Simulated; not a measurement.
`CCCCCCCCCCCCCCCC[Si](Cl)(Cl)Cl`. Charge 0, multiplicity 1. Geometry PBE-D4/def2-SVP.

Cartesian coordinates in Å:
```
C -2.0047 0.5155 7.3728
C -0.4931 0.6008 7.1513
C 0.0001 -0.2242 5.9574
C 1.5118 -0.1312 5.7240
C 2.0474 -1.0329 4.6005
C 1.4517 -0.7911 3.2043
C 1.6769 0.6221 2.6528
C 1.1012 0.8607 1.2494
C 1.7671 0.0417 0.1347
C 1.3218 0.4157 -1.2866
C -0.1549 0.1287 -1.5892
C -0.6017 0.4991 -3.0113
C 0.0035 -0.3715 -4.1210
C -0.4317 0.0082 -5.5437
C -1.9188 -0.2316 -5.8333
C -2.3753 0.1938 -7.2398
Si -1.7421 -0.8197 -8.6841
Cl -2.8800 -0.4047 -10.3656
Cl -1.9042 -2.8429 -8.2588
Cl 0.2377 -0.4237 -9.1601
H -2.3299 1.1213 8.2432
H -2.5635 0.8798 6.4846
H -2.3267 -0.5317 7.5555
H 0.0396 0.2665 8.0701
H -0.1954 1.6638 7.0060
H -0.2846 -1.2918 6.1049
H -0.5454 0.1048 5.0441
H 2.0380 -0.3943 6.6685
H 1.7850 0.9295 5.5241
H 1.8729 -2.0956 4.8816
H 3.1527 -0.9146 4.5437
H 1.8910 -1.5365 2.5067
H 0.3589 -1.0060 3.2144
H 2.7700 0.8413 2.6448
H 1.2283 1.3645 3.3483
H 0.0074 0.6546 1.2706
H 1.1979 1.9414 0.9993
H 2.8701 0.1709 0.2116
H 1.5802 -1.0436 0.2969
H 1.9625 -0.1291 -2.0135
H 1.5224 1.4984 -1.4608
H -0.7912 0.6805 -0.8644
H -0.3620 -0.9516 -1.4081
H -0.3495 1.5670 -3.2082
H -1.7108 0.4400 -3.0586
H 1.1122 -0.3192 -4.0691
H -0.2554 -1.4385 -3.9301
H 0.1825 -0.5627 -6.2727
H -0.1912 1.0803 -5.7301
H -2.1540 -1.3085 -5.6819
H -2.5381 0.3198 -5.0935
H -3.4822 0.1340 -7.3298
H -2.1044 1.2522 -7.4515
```

LC-ωPBE has ω = 0.4 bohr⁻¹. B3LYP takes the VWN-RPA correlation. Single mean-field runs in def2-SVP, def2-TZVP are fitted with def2-universal-jkfit.

Problem. Estimate the orbital energies around the gap (eV) with PBE-D4/def2-SVP, PBE-D4/def2-TZVP, BLYP-D4/def2-TZVP, B3LYP-D4/6-31G, LC-ωPBE/def2-TZVP.

Solution. 
```csv
orbital,PBE-D4/def2-SVP,PBE-D4/def2-TZVP,BLYP-D4/def2-TZVP,B3LYP-D4/6-31G,LC-ωPBE/def2-TZVP
HOMO−9,-7.68,-7.75,-7.67,-9.02,-11.94
HOMO−8,-7.63,-7.69,-7.62,-8.89,-11.89
HOMO−7,-7.55,-7.68,-7.55,-8.80,-11.85
HOMO−6,-7.51,-7.60,-7.50,-8.69,-11.75
HOMO−5,-7.47,-7.53,-7.44,-8.68,-11.63
HOMO−4,-7.38,-7.46,-7.36,-8.58,-11.51
HOMO−3,-7.29,-7.33,-7.25,-8.36,-11.41
HOMO−2,-7.25,-7.30,-7.21,-8.31,-11.35
HOMO−1,-7.08,-7.14,-7.07,-8.21,-11.19
HOMO,-6.98,-7.05,-6.98,-8.12,-11.07
LUMO,-0.67,-1.07,-0.96,-1.02,2.33
LUMO+1,-0.04,-0.42,-0.24,0.20,2.71
LUMO+2,0.24,-0.16,0.04,0.40,3.07
LUMO+3,0.76,0.22,0.25,1.72,3.08
LUMO+4,0.95,0.43,0.48,2.10,3.34
LUMO+5,1.01,0.48,0.52,2.28,3.40
```

Wall time of the runs with 53 atoms in the input: B3LYP-D4/6-31G single point, 3.7 s; PBE-D4/def2-SVP single point, 4.6 s; BLYP-D4/def2-TZVP single point, 5.5 s; LC-wPBE/def2-TZVP single point, 6.5 s; PBE-D4/def2-TZVP single point, 8.5 s. They ran on one NVIDIA H100 GPU, with 2 threads of AMD EPYC 7R13. Launch command: `dft run in.yaml --threads 2 --pin off --events-out ev --progress --plain --max-ram 22528MiB --backend cuda --devices 0, --max-vram 18GiB`. The times give a sense of scale, and aren't a controlled comparison. The hosts and some GPUs were shared with other jobs. The program was a development build.
